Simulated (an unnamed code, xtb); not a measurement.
One start relaxed at several levels (xtb for GFN2-xTB, else the unnamed code in def2-TZVP with def2 ECPs; the unnamed code runs restricted): HfF4, start shape: seesaw.

```xyz
5

Hf     0.3914    -0.2385     0.0511
F      1.1040     1.2719     1.6409
F     -0.3211    -1.7488    -1.5387
F      0.2697     1.4579    -1.5059
F     -1.4440    -0.7425     1.3526
```
Charge 0, spin multiplicity 1.

Bonds are judged by distance (1.2 times the sum of covalent radii, 1.32 for bridging hydrogen, 1.5 where pieces are held stiffly; atoms across a flat four-ring of two O, N, S or halogen bridges, and doubly bridged s-block atoms, are not joined).

| level | first stationary point | lowering from it (kcal/mol) | final structure | point group | F–Hf bonds (Å) | lowest mode (cm⁻¹) | rough cost (core-s, shared machine) |
|---|---|---|---|---|---|---|---|
| GFN2-xTB | minimum | 0.0 | same bonds, tetrahedral | Td | 1.821 | 120 | - |
| PBE | minimum | 0.0 | same bonds, tetrahedral | Td | 1.912 | 159 | 60 |
| PBE0 | minimum | 0.0 | same bonds, tetrahedral | Td | 1.897 | 165 | 70 |

Spin–orbit coupling is left out, which matters for heavy atoms.
